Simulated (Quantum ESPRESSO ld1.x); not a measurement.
Q: Species: the protactinium ion Pa+. Configuration: [Rn] 5f2 7s2. All-electron calculation, Dirac Kohn-Sham, PBEsol, spin-unpolarised, spherical densities, point nucleus; open shells fill j = l - 1/2 first. Program: ld1.x of Quantum ESPRESSO 7.5. Some entries of the table are withheld. Estimate them.

orbital,occ.,eigenvalue (hartree),r(max) (bohr),<r^2> (bohr^2)
1s1/2,2,-4144.0188,0.0083,0.0002696
2s1/2,2,-770.8999,0.049,0.003982
2p1/2,2,-742.9669,0.036,0.002752
2p3/2,4,-609.7241,0.044,0.003919
3s1/2,2,-194.0093,0.139,0.02576
3p1/2,2,-181.3515,(1),0.02318
3p3/2,4,-150.7423,(2),0.02933
3d3/2,4,-130.6740,0.114,0.02204
3d5/2,6,-124.4297,0.117,0.02367
4s1/2,2,-49.2261,0.309,0.1199
4p1/2,2,-43.5520,0.306,0.1198
4p3/2,4,-35.6141,0.340,0.1478
4d3/2,4,-26.5694,0.329,0.1477
4d5/2,6,-25.1059,0.337,0.1567
4f5/2,6,-13.2267,0.290,(3)
4f7/2,8,-12.8495,0.292,(4)
5s1/2,2,-11.0327,0.645,0.5210
5p1/2,2,-8.8533,0.666,0.5688
5p3/2,4,-7.0028,0.739,0.7027
5d3/2,4,(5),0.800,0.9042
5d5/2,6,(6),0.826,0.9632
6s1/2,2,-1.9352,1.39,2.546
6p1/2,2,(7),1.52,3.207
6p3/2,4,(8),1.71,4.148
7s1/2,2,-0.3589,3.38,15.69
5f5/2,2,-0.3565,1.10,2.962
5f7/2,0,-0.3302,1.13,3.168

A: 
(1) 3p1/2 r(max) (bohr): 0.129
(2) 3p3/2 r(max) (bohr): 0.147
(3) 4f5/2 <r^2> (bohr^2): 0.1519
(4) 4f7/2 <r^2> (bohr^2): 0.1564
(5) 5d3/2 eigenvalue (hartree): -3.8241
(6) 5d5/2 eigenvalue (hartree): -3.5517
(7) 6p1/2 eigenvalue (hartree): -1.3112
(8) 6p3/2 eigenvalue (hartree): -1.0071

Timing: the calculation behind this took 0.84 s of wall time on one thread (processor not recorded).
